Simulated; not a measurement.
Consider the atomization: `C[NH][In]([NH]C)[NH]C` → 3 C• + 12 H• + In• + 3 N•.

Calculated with an electronic-structure code (gas phase, PBE0-D4/def2-TZVP geometries, no zero-point term in ΔE). CCSD(T)/CBS is the MP2 limit (def2-TZVPP, def2-QZVPP) plus CCSD(T) − MP2 in def2-TZVPP, frozen cores. This one scheme is used for every species, atoms too. No spin–orbit coupling; open shells (•) take unrestricted orbitals. Spin–orbit coupling would lower the free atoms: a little for C; strongly for In. def2 core potentials past Kr. Bonds to In are less sure, by a few kJ/mol each and by 10 to 20 or more in all where they break to atoms, as the def2 sets lack core-valence functions. Each species was taken in one conformer, which may not be the lowest.

| species | HF/def2-QZVPP energy (Eh) |
| --- | --- |
| `C[NH][In]([NH]C)[NH]C` | -473.25300 |
| C• | -37.69363 |
| H• | -0.49998 |
| In• | -189.21066 |
| N• | -54.40439 |

Problem. Work out ΔE.

Solution. ΔE = 12 × (-0.49998) + 3 × (-37.69363) + 3 × (-54.40439) + (-189.21066) − (-473.25300) = 1.74852 Eh = +4590.7 kJ/mol. CCSD(T)/CBS gives +6645.1 kJ/mol.

Largest T1 diagnostic among the species: 0.015.

In def2-TZVPP, CCSD(T) changes the Hartree–Fock value by +1867.9 kJ/mol (the triples alone add +103.7 kJ/mol) and MP2 changes it by +1927.6 kJ/mol; breaking electron pairs costs correlation energy, which Hartree–Fock lacks. From PBE to PBE0 (25 % exact exchange), in def2-TZVPP and without D4, ΔE moves by −127.4 kJ/mol: exact exchange takes away binding that semilocal exchange gives to molecules. At CCSD(T), def2-SVP lies −425.1 kJ/mol from the extrapolated value and def2-TZVPP −200.0 kJ/mol: correlation converges slowly with the basis, and small sets miss more of it in the bonded molecule than in its fragments.

For atomizations the MP2-based limit and the directly extrapolated one differ by several kJ/mol either way, and by 10 to 25 for some Ge, Se and Sn compounds, so smaller differences from it don't rank the levels.

Wall times of runs on species here (19 atoms): PBE0-D4/def2-TZVPP single point, 2.3 s; CCSD(T)/def2-SVP single point, 4.1 s; MP2/def2-QZVPP single point, 9.5 s; PBE0-D4/def2-TZVP relaxation, 21 s; CCSD(T)/def2-TZVPP single point, 34 s. They ran on one NVIDIA H100 GPU, with 2 threads of AMD EPYC 7R13. The hosts and some GPUs were shared with other jobs. The program was a development build.
